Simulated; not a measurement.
Isomer energy: PBE against PBE0 for 12 period-4 main-group species (kcal/mol; each level at its own relaxed geometries; where no basis is named, def2-TZVP; DFT functionals carry a dispersion term only where D3 is named).

```tsv
species	quantity	PBE
Ge3H6, singlet	[GeH2]=[GeH][GeH3] (C1) above [GeH2]1[GeH2][GeH2]1 (D3h)	5.6
C3H6Ge (SMILES C#C[CH2][GeH3]), singlet	[GeH3][CH]1C=C1 (Cs) above C#C[CH2][GeH3] (Cs)	20.5
C3H8Ga2, singlet	CC[CH2][GaH][Ga] (C1) above [CH2]1[CH2][GaH][CH2][GaH]1 (C1)	1.4
Ge2H6Si2, singlet	bonds 4 Ge–H, 4 Ge–Si, 2 H–Si, 1 Si–Si (Cs) above bonds 1 Ge–Ge, 2 Ge–H, 4 Ge–Si, 4 H–Si (Cs)	11.4
Ge2H10Si2, singlet	[SiH3][SiH2][GeH2][GeH3] (C1) above [SiH3][GeH]([SiH3])[GeH3] (Cs)	3.5
Ga2H3N, singlet	[GaH][N][GaH2] (Cs) above [Ga][NH][GaH2] (Cs)	40.5
Ge2H4O2, singlet	bonds 3 Ge–H, 3 Ge–O, 1 H–O (C1) above bonds 3 Ge–H, 3 Ge–O, 1 H–O (Cs)	20.3
Ga2H2O2, singlet	[O][Ga][GaH][OH] (Cs) above [OH][GaH][O][Ga] (Cs)	42.7
C3H10Ge, singlet	C[CH2][GeH2][CH3] (C1) above [CH3][GeH]([CH3])[CH3] (C3v)	9.3
Ge2H6O2 (SMILES [OH][GeH2][O][GeH3]), singlet	bonds 5 Ge–H, 3 Ge–O, 1 H–O (C1) above [OH][GeH2][O][GeH3] (C1)	40.4
C2H8Ge2 (SMILES C=[CH][GeH2][GeH3]), singlet	C/[CH]=[GeH]/[GeH3] (Cs) above C=[CH][GeH2][GeH3] (C1)	10.0
C2H8GaN, singlet	CN[CH2][GaH2] (C1) above [CH3][Ga]([CH3])[NH2] (C2v)	47.5
```

### Question
In which direction, and by how much, should these PBE values differ from PBE0?

### Answer
Over these rows PBE lies above PBE0 in 1 and below it in 10. Mean signed difference -1.98 kcal/mol (median -1.39), mean absolute 2.20 kcal/mol. Range: -7.4 (Ga2H2O2, singlet) to +1.3 (Ge2H4O2, singlet); nearest: C3H6Ge (SMILES C#C[CH2][GeH3]), singlet.

```tsv
species	quantity	PBE	PBE0	PBE − PBE0
Ga2H2O2, singlet	[O][Ga][GaH][OH] (Cs) above [OH][GaH][O][Ga] (Cs)	42.7	50.1	-7.4
Ge2H6O2 (SMILES [OH][GeH2][O][GeH3]), singlet	bonds 5 Ge–H, 3 Ge–O, 1 H–O (C1) above [OH][GeH2][O][GeH3] (C1)	40.4	46.1	-5.8
Ga2H3N, singlet	[GaH][N][GaH2] (Cs) above [Ga][NH][GaH2] (Cs)	40.5	43.9	-3.5
Ge3H6, singlet	[GeH2]=[GeH][GeH3] (C1) above [GeH2]1[GeH2][GeH2]1 (D3h)	5.6	8.4	-2.8
C3H8Ga2, singlet	CC[CH2][GaH][Ga] (C1) above [CH2]1[CH2][GaH][CH2][GaH]1 (C1)	1.4	3.7	-2.4
C2H8Ge2 (SMILES C=[CH][GeH2][GeH3]), singlet	C/[CH]=[GeH]/[GeH3] (Cs) above C=[CH][GeH2][GeH3] (C1)	10.0	12.1	-2.1
Ge2H6Si2, singlet	bonds 4 Ge–H, 4 Ge–Si, 2 H–Si, 1 Si–Si (Cs) above bonds 1 Ge–Ge, 2 Ge–H, 4 Ge–Si, 4 H–Si (Cs)	11.4	12.1	-0.7
Ge2H10Si2, singlet	[SiH3][SiH2][GeH2][GeH3] (C1) above [SiH3][GeH]([SiH3])[GeH3] (Cs)	3.5	3.7	-0.2
C2H8GaN, singlet	CN[CH2][GaH2] (C1) above [CH3][Ga]([CH3])[NH2] (C2v)	47.5	47.6	-0.2
C3H10Ge, singlet	C[CH2][GeH2][CH3] (C1) above [CH3][GeH]([CH3])[CH3] (C3v)	9.3	9.4	-0.1
C3H6Ge (SMILES C#C[CH2][GeH3]), singlet	[GeH3][CH]1C=C1 (Cs) above C#C[CH2][GeH3] (Cs)	20.5	20.5	0.0
Ge2H4O2, singlet	bonds 3 Ge–H, 3 Ge–O, 1 H–O (C1) above bonds 3 Ge–H, 3 Ge–O, 1 H–O (Cs)	20.3	19.0	+1.3
```

Energies are electronic, between relaxed structures, without zero-point terms. PBE0 is itself an approximate functional, so these are differences between two approximations. How the rows were picked: each rests on the lowest structure that PBE0 found for a species, and only if it has the bonds drawn (isomer and cluster sets apart). 85 such values of this class stand on points that pass the checks (modes over 15 cm⁻¹, clear bonding, no singlet with degenerate open orbitals and, where defined, T1 under 0.022 for singlets or 0.03 for open shells and <S²> within 0.1 of the pure value); species with a large T1 in CCSD(T) are not taken. For 66 of them PBE reaches like points (same bonds, angles within 12°, torsions within 30°, angle sums at three-coordinate atoms within 8°) that pass too; the other 19 are left out, so the spread may be understated. These 12, one a species, are a random draw from those not tabulated elsewhere. Differences are taken before rounding.

C3H6Ge (SMILES C#C[CH2][GeH3]), singlet: The multiplicity was held at 1; other spin states were not compared, and one may lie lower.
